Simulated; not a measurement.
Values are calculated unless marked as measured or tabulated.
Md84+, 17 electrons, occupied as [Ne] 3s2 3p4 4s1 (not the ground configuration). Code: a radial shooting solver on a logarithmic mesh with Libxc functionals. Model: Dirac Kohn-Sham, revPBE, spin-unpolarised, spherical densities, point nucleus; open shells are shared between the two j in proportion to 2j + 1.

Radial electron density D(r) = 4 pi r^2 rho(r):

| r (bohr) | D(r) (e/bohr) |
|---|---|
| 0.001572 | 65.28 |
| 0.001773 | 73.66 |
| 0.001983 | 82.06 |
| 0.002236 | 91.61 |
| 0.002501 | 100.9 |
| 0.002797 | 110.5 |
| 0.003154 | 120.8 |
| 0.003528 | 130.2 |
| 0.003977 | 139.7 |
| 0.004449 | 147.7 |
| 0.005016 | 155.0 |
| 0.00561 | 160.2 |
| 0.006275 | 163.6 |
| 0.007075 | 164.8 |
| 0.007914 | 163.8 |
| 0.008923 | 160.4 |
| 0.009981 | 155.6 |
| 0.01125 | 149.4 |
| 0.01259 | 143.5 |
| 0.01408 | 138.7 |
| 0.01587 | 136.1 |
| 0.01775 | 136.9 |
| 0.02002 | 141.7 |
| 0.02239 | 149.6 |
| 0.02525 | 160.3 |
| 0.02824 | 170.2 |
| 0.03158 | 177.2 |
| 0.03561 | 178.6 |
| 0.03983 | 172.0 |
| 0.04491 | 156.3 |
| 0.05023 | 135.3 |
| 0.05664 | 110.3 |
| 0.06335 | 89.42 |
| 0.07085 | 74.60 |
| 0.07989 | 67.11 |
| 0.08936 | 66.31 |
| 0.1007 | 67.57 |
| 0.1127 | 66.19 |
| 0.1271 | 59.23 |
| 0.1421 | 48.26 |
| 0.159 | 35.82 |
| 0.1792 | 24.25 |
| 0.2005 | 16.58 |
| 0.226 | 11.26 |
| 0.2528 | 7.779 |
| 0.285 | 4.795 |
| 0.3188 | 2.626 |
| 0.3566 | 1.186 |
| 0.4021 | 0.3935 |
| 0.4497 | 0.1079 |
| 0.5071 | 0.01967 |
| 0.5672 | 0.002903 |
| 0.6395 | 0.0002539 |

D(r) has 3 maxima, at r = 0.00708, 0.0342, 0.102 bohr, and minima at 0.0164, 0.0859 bohr, inside which lie 2.18, 10.71 electrons.

The calculation behind this needed 0.09 s (wall time) on one thread (processor not recorded).
